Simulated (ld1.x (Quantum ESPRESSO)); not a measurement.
## Scattering properties, TM potential for hydrogen (H)

```
Element                 : H (Z = 1)
Generator               : ld1.x (Quantum ESPRESSO) 7.5
Type                    : norm-conserving Troullier–Martins (Kleinman–Bylander form)
Functional              : PBE
Relativity              : non-relativistic
Frozen core             : none
Valence charge          : 1
Reference configuration : 1s1
Partial waves           : 1s (bound): rc 1.40 bohr; 2p channel at 0.05 Ry: rc 1.30 bohr
Local potential         : the p channel
Core correction         : none
```

The phase is arctan(r·u′/u) with u = r·R(r), unwrapped; energies in Ry, scanned from -2 to 5 Ry. A pole is an energy at which the radial function vanishes at the test radius. The pseudo phase is shifted by a multiple of π to meet the all-electron one at the reference energy, and phase errors are pseudo minus all-electron; the curves can meet again beyond the range given. Levels narrower than the energy grid can be missing from the lists of poles.

**Question.** For each channel, where are the poles, and over which energies does the pseudopotential scatter like the atom?

**Answer.**

```csv
channel,radius (bohr),reference energy (Ry),"poles, all-electron","poles, pseudo",unbroken range about the reference energy with phases within 0.05 rad,phase error 1 Ry above the reference energy (rad)
s,1.56,-0.48,1.26,1.27,below 4.9,+0.001
p,1.56,0.05,none,none,the whole range,+0.000
```

Phases in the p channel:

| E (Ry) | all-electron | pseudo |
| --- | --- | --- |
| -2.00 | 1.184 | 1.184 |
| -1.52 | 1.150 | 1.150 |
| -1.04 | 1.107 | 1.107 |
| -0.56 | 1.051 | 1.051 |
| -0.08 | 0.976 | 0.976 |
| 0.40 | 0.867 | 0.867 |
| 0.88 | 0.704 | 0.704 |
| 1.36 | 0.447 | 0.447 |
| 1.84 | 0.059 | 0.059 |
| 2.32 | -0.405 | -0.405 |
| 2.80 | -0.790 | -0.789 |
| 3.28 | -1.044 | -1.044 |
| 3.76 | -1.208 | -1.207 |
| 4.24 | -1.317 | -1.316 |
| 4.72 | -1.396 | -1.395 |

Run time: the run behind this took 0.18 s of wall time on one thread (processor not recorded).
